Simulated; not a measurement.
Values are calculated unless marked as measured or tabulated.
Polarisability of the actinium ion Ac3+, [Rn], at imaginary frequency. Code: a radial shooting solver on a logarithmic mesh with Libxc functionals. Model: scalar-relativistic Kohn-Sham, LDA (Slater exchange, Perdew-Wang correlation), spin-unpolarised, spherical densities, finite nucleus; Fermi nuclear charge, rms radius 5.6697 fm. Response by self-consistent Sternheimer equations with the Hartree and adiabatic LDA kernel, the relativistic mass of each level held fixed and spin-orbit coupling left out.

w (hartree),alpha1(iw) (bohr^3),alpha2(iw) (bohr^5)
0.00266,10.02,42.20
0.0143,10.02,42.20
0.0360,10.01,42.15
0.0697,9.970,42.00
0.118,9.872,41.63
0.186,9.656,40.82
0.280,9.229,39.22
0.413,8.462,36.31
0.605,7.237,31.60
0.892,5.584,25.01
1.35,3.790,17.32
2.12,2.247,10.06
3.59,1.138,4.654
6.94,0.4382,1.565
17.5,0.1030,0.2916

Static values: alpha1 = 10.02 bohr^3 (1.485 angstrom^3; uncoupled 17.03), alpha2 = 42.20 bohr^5, alpha3 = 323.7 bohr^7. C6 = 79.64, C8 = 1721, triple-dipole C9 = 569.7 atomic units. One-pole (London) frequency 4 C6 / (3 alpha1^2) = 1.057 hartree, against 1.524 for minus the highest occupied eigenvalue.

Run time: the calculation behind this took 2.3 s on one thread (processor not recorded).
